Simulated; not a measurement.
Fm II, configuration [Rn] 5f11.5 7s1 7p0.5 (fractional occupations, a model configuration). Calculated with a radial shooting solver on a logarithmic mesh with Libxc functionals: Dirac Kohn-Sham, PBE, spin-unpolarised, spherical densities, finite nucleus; open shells fill j = l - 1/2 first; Fermi nuclear charge, rms radius 5.89 fm (estimated from 0.836 A^(1/3) + 0.57 fm).

Unscreened Slater integrals over Kohn-Sham orbitals (eV). Large and small components are both included. Empty in this configuration: 7p3/2.

F0(7p1/2,7p1/2): 5.8500
F0(7p1/2,7s1/2): 6.4086
G1(7p1/2,7s1/2): 4.1320
F0(7p1/2,5f7/2): 7.5133
G4(7p1/2,5f7/2): 0.28622
F0(7p1/2,5f5/2): 7.5291
G2(7p1/2,5f5/2): 0.30412
F0(7p1/2,7p3/2): 5.3594
G2(7p1/2,7p3/2): 2.7312
F0(7s1/2,7s1/2): 7.2443
F0(7s1/2,5f7/2): 9.1725
G3(7s1/2,5f7/2): 0.51596
F0(7s1/2,5f5/2): 9.1990
G3(7s1/2,5f5/2): 0.47740
F0(7s1/2,7p3/2): 5.7364
G1(7s1/2,7p3/2): 2.8062
F0(5f7/2,5f7/2): 22.355
F2(5f7/2,5f7/2): 10.946
F4(5f7/2,5f7/2): 7.1090
F6(5f7/2,5f7/2): 5.2080
F0(5f7/2,5f5/2): 22.732
F2(5f7/2,5f5/2): 11.149
F4(5f7/2,5f5/2): 7.2481
G2(5f7/2,5f5/2): 11.130
G4(5f7/2,5f5/2): 7.2380
G6(5f7/2,5f5/2): 5.3059
F0(5f7/2,7p3/2): 6.4879
F2(5f7/2,7p3/2): 0.91616
G2(5f7/2,7p3/2): 0.24091
G4(5f7/2,7p3/2): 0.21217
F0(5f5/2,5f5/2): 23.127
F2(5f5/2,5f5/2): 11.372
F4(5f5/2,5f5/2): 7.4035
F0(5f5/2,7p3/2): 6.4997
F2(5f5/2,7p3/2): 0.88114
G2(5f5/2,7p3/2): 0.22933
G4(5f5/2,7p3/2): 0.20196
F0(7p3/2,7p3/2): 5.0050
F2(7p3/2,7p3/2): 2.7508

The calculation behind this took 0.24 s of wall time on one thread (processor not recorded).
